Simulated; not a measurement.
Reactions of CH4ClISi, SMILES `[SiH3]C(Cl)I`.

Computed with an electronic-structure code on PBE0-D4/def2-TZVP structures; ΔE is electronic, products minus reactants. CBS: MP2 limit from def2 TZ/QZ plus the TZ coupled-cluster correction, frozen cores. This one scheme is used for every species. DFT in def2-TZVPP. Open shells (•) are unrestricted, without spin–orbit coupling. def2 core potentials past Kr. For I, Te outer-core shells are correlated without core-valence functions, which leaves a few kJ/mol of doubt a bond. One conformer a species, not always the lowest.

```
                                             reaction  CCSD(T)/CBS(def2) (kcal/mol)
     `[SiH3]C(Cl)I` + SiH₄ → `[SiH3]C([SiH3])I` + HCl                         -20.8
      `[SiH3]C(Cl)I` + `O=CO` → `O=CO[SiH3]` + `ClCI`                         -19.3
`[SiH3]C(Cl)I` + `COB(N)O` → `COB(N)O[SiH3]` + `ClCI`                         -21.5
  `[SiH3]C(Cl)I` + `O[Si]S` → `[SiH3]O[Si]S` + `ClCI`                         -24.3
  `[SiH3]C(Cl)I` + `CC(O)O` → `CC(O)O[SiH3]` + `ClCI`                             ?
               `[SiH3]C(Cl)I` + H₂ → `[SiH3]CI` + HCl                             ?
      `[SiH3]C(Cl)I` + H₂Te → `[SiH3]C(Cl)[TeH]` + HI                             ?
                  `[SiH3]C(Cl)I` + H₂ → `ClCI` + SiH₄                          -5.1
              `[SiH3]C(Cl)I` → `Cl[CH]I`• + `[SiH3]`•                          86.4
                   `[SiH3]C(Cl)I` → `ClCI` + `[SiH2]`                          56.1
```

Q: Fill in the missing values. (An estimate is asked.)

A: the program gave: `[SiH3]C(Cl)I` + `CC(O)O` → `CC(O)O[SiH3]` + `ClCI`: -18.6 kcal/mol; `[SiH3]C(Cl)I` + H₂ → `[SiH3]CI` + HCl: -23.6 kcal/mol; `[SiH3]C(Cl)I` + H₂Te → `[SiH3]C(Cl)[TeH]` + HI: -4.0 kcal/mol.

Largest T1 diagnostic: 0.016, for `O=CO`.

Wall times of runs on species here (2 to 14 atoms): PBE0-D4/def2-TZVPP single point (21 runs), 0.05 to 3.4 s each on 2 to 4 threads, plus one NVIDIA H100 GPU for one of the runs; PBE0-D4/def2-TZVP vibrational analysis (17 runs), 0.15 s to 3.9 min each on 2 to 4 threads. They ran on various AMD EPYC, Arm Neoverse and Intel Xeon processors (where recorded). Some hosts and some GPUs were shared with other jobs. The program was a development build.
